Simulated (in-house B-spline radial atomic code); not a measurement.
Spin-orbit splittings of orbital energies (j = l + 1/2 less j = l - 1/2) and ratios of mean radii (lower j over upper j) along the 29-electron series, configuration [Ar] 3d10 4s1. Computed with a radial B-spline atomic code at the basis-set limit: Dirac-Hartree-Fock, average of the configuration, finite nuclei.

```
  ion    Z  splitting of 3d (eV)  radius ratio of 3d  splitting of 2p (eV)  radius ratio of 2p  splitting of 3p (eV)  radius ratio of 3p
Cm67+   96                234.93             0.95985               4771.93             0.79921               1175.41             0.87845
Bk68+   97                     ?                   ?                     ?                   ?                     ?                   ?
Cf69+   98                258.78             0.95805               5302.15             0.78879               1312.17             0.87196
Es70+   99                271.37             0.95713               5587.16             0.78342               1385.84              0.8686
Fm71+  100                284.44             0.95621                5886.3             0.77793               1463.25             0.86516
Md72+  101                     ?                   ?                     ?                   ?                     ?                   ?
No73+  102                312.01             0.95431               6530.29             0.76659               1630.22             0.85802
Lr74+  103                326.55             0.95335               6876.59             0.76074               1720.15             0.85432
Rf75+  104                 341.6             0.95238               7240.49             0.75475               1814.75             0.85053
Db76+  105                     ?                   ?                     ?                   ?                     ?                   ?
Sg77+  106                 373.3             0.95039               8024.72             0.74237               2018.91             0.84265
```

**Question.** Fill in the row of Bk68+.

**Answer.** splitting of 3d (eV): 246.63; radius ratio of 3d: 0.95896; splitting of 2p (eV): 5030.65; radius ratio of 2p: 0.79406; splitting of 3p (eV): 1242.1; radius ratio of 3p: 0.87525.

**Question.** Fill in the row of Md72+.

**Answer.** splitting of 3d (eV): 297.98; radius ratio of 3d: 0.95527; splitting of 2p (eV): 6200.43; radius ratio of 2p: 0.77232; splitting of 3p (eV): 1544.65; radius ratio of 3p: 0.86164.

**Question.** Fill in the row of Db76+.

**Answer.** splitting of 3d (eV): 357.18; radius ratio of 3d: 0.95139; splitting of 2p (eV): 7622.86; radius ratio of 2p: 0.74863; splitting of 3p (eV): 1914.25; radius ratio of 3p: 0.84664.

**Question.** With what power of Z does the column «splitting of 3p (eV)» change over this range?

**Answer.** A fit of the logarithm of its size against log Z from Z = 96 to 106 has slope 5.46. An unscreened hydrogenic electron would give 4 at low Z; screening makes the apparent power larger near the neutral end, and relativity raises it again at high Z.

Cost: 11 timed runs behind this needed 0.42 to 0.94 s of wall time each (median 0.59 s), on one thread (processor not recorded).
